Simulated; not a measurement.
A set of 12 reactions (group exchange), with CCSD(T)/CBS values in kJ/mol:

```tsv
reaction	ΔE
`[SiH3][SiH2]N[SiH2]Cl` + `C#CC=C` → `C#C/C=C\[SiH3]` + `[SiH3]N[SiH2]Cl`	-0.6
`BC#CBO` + `[Cl][GeH3]` → `[BH2][GeH2][Cl]` + `C#CBO`	65.0
`CBC(C)=O` + `C[S][GeH3]` → `CB[S][GeH3]` + `CC(C)=O`	-138.0
`C=CC(=C)[TeH]` + `O[SiH2]F` → `O[SiH](F)[TeH]` + `C=CC=C`	-88.0
`B[Si](F)(F)F` + `CC(C)(C)NN` → `CC(C)(C)N[Si](F)(F)F` + `BN`	-411.7
`[SiH3]C1CCC1` + `C[O][Sn][F]` → `[F][Sn][O][SiH3]` + `CC1CCC1`	-173.2
`C=CC([SiH3])=S` + `C[CH]1[AlH][SiH2]1` → `C[C@@H]1[AlH][Si@H]1[SiH3]` + `C=CC=S`	-32.7
`[OH][AlH][SiH2]O` + `CCCC=O` → `O=[CH][AlH][OH]` + `CCC[SiH2]O`	6.3
`N#[C][Ga]([F])[F]` + `C1CC1` → `N#CC1CC1` + `[F][GaH][F]`	16.5
`[CH3][Al]([CH3])[TeH]` + `CCCCF` → `CCC[TeH]` + `[CH3][Al]([CH3])[CH2]F`	163.8
`O=[CH][AlH][OH]` + `C#CS` → `[OH][AlH][C]#CS` + `C=O`	-92.2
`BOC#CS` + SiH₄ → `[SiH3]C#CS` + `BO`	-158.1
```

Calculated with an electronic-structure code (gas phase, PBE0-D4/def2-TZVP geometries, no zero-point term in ΔE). CBS: MP2 limit from def2 TZ/QZ plus the TZ coupled-cluster correction, frozen cores. This one scheme is used for every species. Functionals use def2-TZVPP. B3LYP here is the variant with VWN-RPA as its local correlation; programs differ in this. def2 core potentials past Kr. For Ga, Ge, Sn, Te outer-core shells are correlated without core-valence functions, which leaves a few kJ/mol of doubt a bond. Scalar relativity is left out up to krypton. One conformer a species, not always the lowest.

**Question.** Give the mean, mean absolute and largest difference (level minus CCSD(T)/CBS, kJ/mol) for: r2SCAN-D4, PBE0-D4, B3LYP-D4, ωB97X-V, B2PLYP, PBE, B3LYP, HF/def2-TZVPP, MP2/def2-TZVPP, CCSD(T)/def2-TZVPP, MP2/def2-QZVPP, SCS-MP2/def2-QZVPP, HF/CBS(def2), MP2/CBS(def2). (An estimate is asked.)

**Answer.** The calculation gave: 
```csv
level,mean,mean absolute,largest
r2SCAN-D4,0.9,7.6,17.4
PBE0-D4,3.4,9.2,15.1
B3LYP-D4,2.1,6.1,15.0
ωB97X-V,3.2,5.4,14.8
B2PLYP,0.7,3.3,12.2
PBE,6.1,13.5,21.6
B3LYP,2.3,7.8,16.9
HF/def2-TZVPP,-0.2,9.2,17.2
MP2/def2-TZVPP,-2.1,6.3,-12.0
CCSD(T)/def2-TZVPP,1.1,2.3,6.6
MP2/def2-QZVPP,-2.8,5.7,-13.2
SCS-MP2/def2-QZVPP,-1.5,4.2,-9.7
HF/CBS(def2),-0.6,9.0,-17.9
MP2/CBS(def2),-3.1,5.5,-13.6
```

The largest T1 diagnostic in the set is 0.017, for `C[O][Sn][F]` (customary mark 0.02).

CCSD(T)/CBS is a level of theory with its own doubt, and the functionals carry their triple-zeta basis error, so these figures describe this set and don't rank the functionals.

Wall-clock times of runs on species here (4 to 19 atoms): PBE0-D4/def2-TZVPP single point (47 runs), 0.35 to 15 s each on 2 to 5 threads, plus one NVIDIA H100 GPU for one of the runs; wB97X-V/def2-TZVPP single point (47 runs), 0.95 to 22 s each on 2 to 5 threads, plus one NVIDIA H100 GPU for one of the runs; CCSD(T)/def2-QZVPP single point (10 runs), 6 s to 2.2 min each on 2 to 4 threads, plus one NVIDIA H100 GPU for 4 of the runs; PBE0-D4/def2-TZVP vibrational analysis (34 runs), 4 s to 6.3 min each on 2 to 4 threads, plus one NVIDIA H100 GPU for one of the runs. They ran on various AMD EPYC, Arm Neoverse and Intel Xeon processors (where recorded). Some hosts and some GPUs were shared, and the program was a development build.
